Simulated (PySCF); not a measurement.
Constitutional and geometric isomers with formula C2H10Si2. Gas-phase values, no solvent. One relaxed conformer stands for each flexible species; it need not be the lowest. Strings in code marks are SMILES.

All values below come from PBE-D3(BJ)/def2-TZVP // PBE0-D3(BJ)/def2-TZVP run with PySCF. All candidates: neutral, multiplicity 1. 

* **HOMO–LUMO gap**: 7.06 eV
* **LUMO**: -0.25 eV
* **HOMO**: -7.32 eV

Task: Say which member has these values.
A. `CC([SiH3])[SiH3]`
B. `C[SiH](C)[SiH3]`
C. `[SiH3]CC[SiH3]` (Si–C–C–Si torsion 180°)
D. `C[SiH2]C[SiH3]` (C–Si–C–Si torsion 61°)

Result: D, `C[SiH2]C[SiH3]` (C–Si–C–Si torsion 61°). The others give `[SiH3]CC[SiH3]` (Si–C–C–Si torsion 180°): 6.40 eV, -0.42 eV, -6.82 eV; `C[SiH](C)[SiH3]`: 6.22 eV, -0.40 eV, -6.62 eV; `CC([SiH3])[SiH3]`: 6.58 eV, -0.50 eV, -7.09 eV
